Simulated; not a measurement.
CH6BFOSi can be A, `B[SiH2]C(O)F`, or B, `FCOB[SiH3]`.

Program: an electronic-structure code. Geometries: PBE0-D4/def2-TZVP. ΔE: electronic, gas phase. CBS: MP2 limit from def2 TZ/QZ plus the TZ coupled-cluster correction, frozen cores. Functionals use def2-TZVPP. One conformer a species, not always the lowest.

A:

Z-matrix (Å, degrees):
```
Si
C 1 1.915
B 1 2.007 2 112.2
H 1 1.490 2 107.7 3 -125.2
H 1 1.493 2 107.2 3 119.0
F 2 1.399 1 108.6 3 -61.0
O 2 1.380 1 108.3 3 58.1
H 2 1.098 1 113.5 3 -177.3
H 3 1.196 1 120.1 2 -166.4
H 3 1.193 1 121.8 2 15.6
H 7 0.963 2 109.7 1 171.8
```

B:

```xyz
11

F    -1.738   -0.078   -1.197
C    -0.597    0.604   -1.513
O     0.499   -0.244   -1.403
B     0.945   -0.684   -0.201
Si    0.185   -0.200    1.622
H    -0.514    1.452   -0.826
H    -0.668    0.927   -2.553
H     1.872   -1.443   -0.272
H    -0.539   -1.390    2.150
H     1.308    0.098    2.555
H    -0.753    0.958    1.638
```

Q: Which isomer does CCSD(T)/CBS put lower? Give the gap. (Estimate.)

A: Computed: B, by 160.6 kJ/mol.

Q: Give E(B) − E(A) in kJ/mol with PBE0-D4, CCSD(T)/def2-SVP, CCSD/def2-TZVPP, ωB97M-V, PBE-D4, MP2/def2-TZVPP, B2PLYP. (An estimate is asked.)

A: the program gave: PBE0-D4 -160.3, CCSD(T)/def2-SVP -183.1, CCSD/def2-TZVPP -163.1, ωB97M-V -160.2, PBE-D4 -159.2, MP2/def2-TZVPP -165.2, B2PLYP -164.3. None reverses the order clearly.

Q: Does the order hold for the free energy at 298.15 K (harmonic terms from PBE0-D4)? (Best estimate.)

A: the program gave: Yes: G(B) − G(A) = -154.7 kJ/mol, for one conformer each. Modes under 60 cm⁻¹, often nearly free rotors, make the harmonic entropy too high.

Largest T1 diagnostic: 0.014.

At CCSD(T), def2-SVP lies −22.5 kJ/mol from the extrapolated value and def2-TZVPP −3.9 kJ/mol. From BLYP to BHLYP (50 % exact exchange), in def2-TZVPP and without D4, E(B) − E(A) moves by −4.0 kJ/mol.

Wall-clock times of runs on species here (11 atoms): PBE-D4/def2-TZVPP single point (2 runs), 1.9 s each; PBE0-D4/def2-TZVPP single point (2 runs), 1.9 to 2.5 s each; B97M-V/def2-TZVPP single point (2 runs), 5 to 8 s each; wB97M-V/def2-TZVPP single point (2 runs), 9.5 to 10 s each; CCSD(T)/def2-TZVPP single point (2 runs), 2.2 min each; PBE0-D4/def2-TZVP vibrational analysis (2 runs), 2 to 2.7 min each. They ran on 4 threads of Arm Neoverse V2 or virtual AMD Turin. The hosts were shared, so the times are rough. The program was a development build.
